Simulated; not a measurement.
Polarisability of the francium ion Fr2+, [Hg] 6p5, at imaginary frequency. Calculated with a radial shooting solver on a logarithmic mesh with Libxc functionals: scalar-relativistic Kohn-Sham, LDA (Slater exchange, Perdew-Wang correlation), spin-unpolarised, spherical densities, finite nucleus; Fermi nuclear charge, rms radius 5.6951 fm. Response by self-consistent Sternheimer equations with the Hartree and adiabatic LDA kernel, the relativistic mass of each level held fixed and spin-orbit coupling left out.

| w (hartree) | alpha1(iw) (bohr^3) |
|---|---|
| 0.00266 | 14.66 |
| 0.0143 | 14.65 |
| 0.0360 | 14.62 |
| 0.0697 | 14.52 |
| 0.118 | 14.26 |
| 0.186 | 13.73 |
| 0.280 | 12.73 |
| 0.413 | 11.10 |
| 0.605 | 8.858 |
| 0.892 | 6.346 |
| 1.35 | 4.072 |
| 2.12 | 2.350 |
| 3.59 | 1.175 |
| 6.94 | 0.4453 |
| 17.5 | 0.1045 |

Static values: alpha1 = 14.66 bohr^3 (2.172 angstrom^3; uncoupled 24.50). C6 = 129.1, triple-dipole C9 = 1343 atomic units. One-pole (London) frequency 4 C6 / (3 alpha1^2) = 0.801 hartree, against 0.994 for minus the highest occupied eigenvalue.

Run time: the calculation behind this needed 0.77 s on one thread (processor not recorded).
